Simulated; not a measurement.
One change: `F[CH](F)[GeH3]` becomes `C=N[CH](F)[GeH3]`.

PBE0-D4/def2-TZVP geometries, multiplicity 1. Each molecule was computed in one conformer, which needn't be the lowest.

Scalar relativity is left out up to krypton.

| property | `F[CH](F)[GeH3]` |
| --- | --- |
| HOMO–LUMO gap (B3LYP/def2-TZVPP) / eV | 8.68 |
| size of the dipole moment (B3LYP/def2-TZVPP) / D | 1.84 |
| HOMO energy (PBE/def2-TZVPP) / eV | -7.03 |
| HOMO–LUMO gap (PBE0/def2-TZVPP) / eV | 9.16 |
| HOMO energy (PBE0/def2-TZVPP) / eV | -8.52 |
| HOMO–LUMO gap (ωB97M-V/def2-TZVPP) / eV | 13.13 |

Give the same properties after the change, and the shifts. (An estimate is asked.)

The program gave:
```json
{"property": "HOMO–LUMO gap (B3LYP/def2-TZVPP) / eV", "`C=N[CH](F)[GeH3]`": "6.38", "shift": "-2.30"}
{"property": "size of the dipole moment (B3LYP/def2-TZVPP) / D", "`C=N[CH](F)[GeH3]`": "2.82", "shift": "0.98"}
{"property": "HOMO energy (PBE/def2-TZVPP) / eV", "`C=N[CH](F)[GeH3]`": "-6.45", "shift": "0.58"}
{"property": "HOMO–LUMO gap (PBE0/def2-TZVPP) / eV", "`C=N[CH](F)[GeH3]`": "6.84", "shift": "-2.32"}
{"property": "HOMO energy (PBE0/def2-TZVPP) / eV", "`C=N[CH](F)[GeH3]`": "-7.88", "shift": "0.64"}
{"property": "HOMO–LUMO gap (ωB97M-V/def2-TZVPP) / eV", "`C=N[CH](F)[GeH3]`": "11.24", "shift": "-1.89"}
```

With PBE0 the HOMO rises by 0.64 eV and the LUMO falls by 1.68 eV, so the gap narrows by about 2.32 eV. PBE moves the HOMO by 0.58 eV and ωB97M-V by 0.67 eV. Dipoles are sizes alone; their direction can turn.

B3LYP here is the variant with VWN-RPA as its local correlation; programs differ in this.

Positive LUMOs are unbound, so they and the gaps depend on the basis.

Wall-clock times of runs on species here (8 to 11 atoms): PBE0-D4/def2-TZVPP single point (2 runs), 1.7 to 3.8 s each on 2 to 4 threads; wB97M-V/def2-TZVPP single point (2 runs), 6 to 13 s each on 2 to 4 threads; B97M-V/def2-TZVPP single point, 12 s on 2 threads; PBE0-D4/def2-TZVP relaxation (2 runs), 28 to 31 s each on 2 to 4 threads; PBE0-D4/def2-TZVP vibrational analysis, 2.2 min on 2 threads. They ran on Arm Neoverse V1 or Intel Xeon 6975P-C. The hosts were shared with other jobs. The program was a development build.
